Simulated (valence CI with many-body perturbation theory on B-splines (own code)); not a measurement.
# Level structure of At⁷⁷⁺

Computed by configuration interaction combined with many-body perturbation theory (CI+MBPT): six valence electrons over a frozen Dirac-Fock core [He], radial functions for each j: 9 s, 9 p, 8 d, 6 f, 3 g, 1 h, with the one-electron correlation potential Σ1, the two-electron term Σ2, the three-electron term Σ3, Breit, model QED; selected CI, second order for the rest, scaled by the run's own slope (own B-spline code, finite nucleus).

The last digits are not significant, and no measured levels were compared; by estimate large intervals hold to a few tenths of a per cent, small ones and those within an open d or f shell to about a per cent. Among the levels kept, up to 1900 cm⁻¹ of a level comes from second order outside the variational space, and about a tenth of that is noise between levels of different J, which matters for small intervals.

Levels 1 to 45 of 50, with energies above the lowest level, (2s^2 2p1/2^2 2p3/2^2) J=2. "Leading %" is the weight of the configuration and term that name the level; weights of strongly mixed levels are sums over their largest components and can fall short, and the name can then belong to a minority configuration. In the jj column 3d3/2^4 stands for four electrons in 3d with j = 3/2. Lifetimes count E1, E2, E3, M1 and M2 decay at the calculated energies, and are blank where another channel may lead or the interval is too uncertain; long ones can be off by a factor of two.

| No. | Configuration | Term | J | E (eV) | Leading % | Lifetime | Leading jj | g |
| --- | --- | --- | --- | --- | --- | --- | --- | --- |
| 1 | 2s²2p⁴ | ³P | 2 | 0 | 68 |  | 2s^2 2p1/2^2 2p3/2^2 (100 %) | 1.291 |
| 2 | 2s²2p⁴ | ¹S | 0 | 75 | 66 | 7.42 ms | 2s^2 2p1/2^2 2p3/2^2 (100 %) |  |
| 3 | 2s²2p⁴ | ³P | 1 | 2685 | 100 | 5.06 ps | 2s^2 2p1/2 2p3/2^3 (100 %) | 1.459 |
| 4 | 2s²2p⁴ | ¹D | 2 | 2703 | 68 | 11.4 ps | 2s^2 2p1/2 2p3/2^3 (100 %) | 1.110 |
| 5 | 2s2p⁵ | ³P° | 2 | 3194 | 100 | 25.3 fs | 2s 2p1/2^2 2p3/2^3 (100 %) | 1.449 |
| 6 | 2s2p⁵ | ¹P° | 1 | 3297 | 64 | 10.3 fs | 2s 2p1/2^2 2p3/2^3 (100 %) | 1.136 |
| 7 | 2s²2p⁴ | ³P | 0 | 5425 | 65 | 1.60 ps | 2s^2 2p3/2^4 (100 %) |  |
| 8 | 2s2p⁵ | ³P° | 0 | 5894 | 100 | 12.6 fs | 2s 2p1/2 2p3/2^4 (100 %) |  |
| 9 | 2s2p⁵ | ³P° | 1 | 5936 | 64 | 12.0 fs | 2s 2p1/2 2p3/2^4 (100 %) | 1.254 |
| 10 | 2p⁶ | ¹S | 0 | 6535 | 99 | 6.26 fs | 2p1/2^2 2p3/2^4 (99 %) |  |
| 11 | 2s²2p³3s | ³P° | 2 | 11410 | 49 | 4.29 fs | 2s^2 2p1/2^2 2p3/2 3s (100 %) | 1.466 |
| 12 | 2s²2p³3s | ¹P° | 1 | 11421 | 33 | 1.84 fs | 2s^2 2p1/2^2 2p3/2 3s (100 %) | 1.122 |
| 13 | 2s²2p³3p | ³P | 1 | 11564 | 33 | 290 fs | 2s^2 2p1/2^2 2p3/2 3p1/2 (100 %) | 1.453 |
| 14 | 2s²2p³3p | ³D | 2 | 11565 | 26 | 178 fs | 2s^2 2p1/2^2 2p3/2 3p1/2 (100 %) | 1.133 |
| 15 | 2s²2p³3p | ³D | 3 | 12335 | 51 | 116 fs | 2s^2 2p1/2^2 2p3/2 3p3/2 (100 %) | 1.305 |
| 16 | 2s²2p³3p | ³P | 1 | 12336 | 34 | 117 fs | 2s^2 2p1/2^2 2p3/2 3p3/2 (100 %) | 1.312 |
| 17 | 2s²2p³3p | ³P | 2 | 12371 | 46 | 123 fs | 2s^2 2p1/2^2 2p3/2 3p3/2 (100 %) | 1.301 |
| 18 | 2s²2p³3p | ³P | 0 | 12403 | 68 | 70.4 fs | 2s^2 2p1/2^2 2p3/2 3p3/2 (100 %) |  |
| 19 | 2s²2p³3d | ³D° | 2 | 12478 | 33 | 3.56 fs | 2s^2 2p1/2^2 2p3/2 3d3/2 (100 %) | 1.024 |
| 20 | 2s²2p³3d | ³F° | 3 | 12488 | 27 | 11.3 fs | 2s^2 2p1/2^2 2p3/2 3d3/2 (100 %) | 1.048 |
| 21 | 2s²2p³3d | ³D° | 1 | 12493 | 36 | 1.35 fs | 2s^2 2p1/2^2 2p3/2 3d3/2 (100 %) | 1.052 |
| 22 | 2s²2p³3d | ³P° | 0 | 12499 | 65 | 228 fs | 2s^2 2p1/2^2 2p3/2 3d3/2 (100 %) |  |
| 23 | 2s²2p³3d | ³F° | 4 | 12664 | 52 | 2.11 ps | 2s^2 2p1/2^2 2p3/2 3d5/2 (100 %) | 1.224 |
| 24 | 2s²2p³3d | ³D° | 2 | 12678 | 34 | 544 as | 2s^2 2p1/2^2 2p3/2 3d5/2 (100 %) | 1.205 |
| 25 | 2s²2p³3d | ³D° | 3 | 12696 | 49 | 242 as | 2s^2 2p1/2^2 2p3/2 3d5/2 (100 %) | 1.202 |
| 26 | 2s²2p³3d | ³D° | 1 | 12712 | 31 | 360 as | 2s^2 2p1/2^2 2p3/2 3d5/2 (100 %) | 1.085 |
| 27 | 2s²2p³3s | ⁵S° | 2 | 14080 | 55 | 7.96 fs | 2s^2 2p1/2 2p3/2^2 3s (100 %) | 1.567 |
| 28 | 2s²2p³3s | ³S° | 1 | 14094 | 56 | 1.77 fs | 2s^2 2p1/2 2p3/2^2 3s (100 %) | 1.286 |
| 29 | 2s²2p³3s | ³D° | 3 | 14103 | 100 | 6.13 fs | 2s^2 2p1/2 2p3/2^2 3s (100 %) | 1.286 |
| 30 | 2s²2p³3s | ¹D° | 2 | 14115 | 67 | 1.93 fs | 2s^2 2p1/2 2p3/2^2 3s (100 %) | 1.005 |
| 31 | 2s²2p³3s | ³P° | 0 | 14173 | 100 | 4.19 fs | 2s^2 2p1/2 2p3/2^2 3s (100 %) |  |
| 32 | 2s²2p³3s | ³P° | 1 | 14176 | 67 | 3.09 fs | 2s^2 2p1/2 2p3/2^2 3s (100 %) | 1.286 |
| 33 | 2s²2p³3p | ⁵P | 1 | 14228 | 46 | 524 fs | 2s^2 2p1/2 2p3/2^2 3p1/2 (100 %) | 1.622 |
| 34 | 2s²2p³3p | ³F | 2 | 14236 | 34 | 301 fs | 2s^2 2p1/2 2p3/2^2 3p1/2 (100 %) | 1.181 |
| 35 | 2s²2p³3p | ³F | 3 | 14252 | 44 | 223 fs | 2s^2 2p1/2 2p3/2^2 3p1/2 (100 %) | 1.065 |
| 36 | 2s²2p³3p | ³P | 2 | 14306 | 50 | 174 fs | 2s^2 2p1/2 2p3/2^2 3p1/2 (100 %) | 1.283 |
| 37 | 2s²2p³3p | ³D | 1 | 14318 | 74 | 271 fs | 2s^2 2p1/2 2p3/2^2 3p1/2 (100 %) | 0.618 |
| 38 | 2s²2p³3p | ³P | 0 | 14380 | 65 | 176 fs | 2s^2 2p1/2 2p3/2^2 3p1/2 (100 %) |  |
| 39 | 2s2p⁴3s | ⁵P | 3 | 14519 | 68 | 11.1 fs | 2s 2p1/2^2 2p3/2^2 3s (100 %) | 1.515 |
| 40 | 2s2p⁴3s | ³P | 2 | 14556 | 58 | 2.09 fs | 2s 2p1/2^2 2p3/2^2 3s (99 %) | 1.350 |
| 41 | 2s2p⁴3s | ³S | 1 | 14654 | 65 | 3.57 fs | 2s 2p1/2^2 2p3/2^2 3s (100 %) | 1.965 |
| 42 | 2s2p⁴3s | ¹P | 1 | 14663 | 34 | 1.78 fs | 2s 2p1/2^2 2p3/2^2 3s (99 %) | 0.954 |
| 43 | 2s2p⁴3s | ³P | 2 | 14671 | 58 | 6.32 fs | 2s 2p1/2^2 2p3/2^2 3s (100 %) | 1.343 |
| 44 | 2s2p⁴3p | ⁵P° | 2 | 14681 | 29 | 2.60 fs | 2s 2p1/2^2 2p3/2^2 3p1/2 (100 %) | 1.558 |
| 45 | 2s2p⁴3p | ³D° | 3 | 14681 | 41 | 1.08 fs | 2s 2p1/2^2 2p3/2^2 3p1/2 (100 %) | 1.294 |

The ionisation energy to 2s²2p³ ²P°3/2 of the next ion comes out as 22031 eV (NIST: 22030 ± 120 eV (theoretical)). All 50 levels together are meant to be complete up to 14878 eV.

The run behind this took 5.1 min of wall time on one thread of Intel Xeon at 2.3 GHz. The host was shared, so the time is rough.
